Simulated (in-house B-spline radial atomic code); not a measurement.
# Excitations of Db VI (Db5+) by several methods

Full response, energies in eV; labels give the largest channel, * marks a mixed state, a dash one above the method's threshold, and an imaginary frequency an unstable closed-shell reference. Computed with a B-spline radial code for spherical atoms: linear response of the closed shell [Rn] 5f14 with each method's own kernel (bare exchange for TDHF, static screening on G0W0 levels for BSE, the adiabatic kernel for functionals); scalar-relativistic (spin-free one-electron X2C), finite nucleus, no spin-orbit coupling, no double excitations, S, P, D and F terms only; shells from n = 4 respond. Only terms of natural parity with L up to 3 were computed.

Spin-orbit coupling is strong here, so these LS terms don't match observed levels.

| method | 5f → 6d 3P | 5f → 6d 3F | 5f → 6d 1F | α (bohr³) |
| --- | --- | --- | --- | --- |
| TDHF | 26.976 | 28.880 | 29.877 | 3.524 |
| BSE on G0W0@HF | 26.929 | 28.311 | 29.104 | 3.424 |
| LDA VWN5 | 26.226 | 26.595 | 27.213 | 3.571 |
| PBE | 26.164 | 26.563 | 27.252 | 3.587 |
| PBE0 | 26.567 | 27.320 | 28.066 | 3.561 |
| B3LYP (VWN-RPA) | 26.211 | 26.852 | 27.561 | 3.573 |
| CAM-B3LYP | 26.058 | 26.697 | 27.402 | 3.577 |
| LC-wPBE | ? | ? | ? | ? |
| wB97X | 26.661 | 27.292 | 27.983 | 3.574 |
| HSE06 | 26.544 | 27.300 | 28.045 | 3.566 |
| BHandHLYP | ? | ? | ? | ? |
| BLYP | 25.812 | 26.178 | 26.856 | 3.598 |
| PBEsol | 26.233 | 26.639 | 27.320 | 3.579 |
| BP86 | 26.304 | 26.689 | 27.382 | 3.583 |
| LDA exchange-only | 25.566 | 26.033 | 26.724 | 3.608 |
| B97-1 | 26.572 | 27.231 | 27.913 | 3.563 |
| RPBE | 26.171 | 26.573 | 27.270 | 3.589 |
| OLYP | 26.545 | 26.994 | 27.697 | 3.548 |

(1) What does LC-wPBE give?

(2) What does BHandHLYP give?

Answers

(1) 5f → 6d 3P: 25.989; 5f → 6d 3F: 26.450; 5f → 6d 1F: 27.161; α: 3.59 (eV, bohr³).

(2) 5f → 6d 3P: 26.559; 5f → 6d 3F: 27.635; 5f → 6d 1F: 28.424; α: 3.549 (eV, bohr³).

Time and hardware: 18 timed runs behind this needed 3.2 to 5.9 s of wall time each (median 4.5 s), on one thread of AMD EPYC 9R45 (Zen 5). The hosts were shared with other jobs.
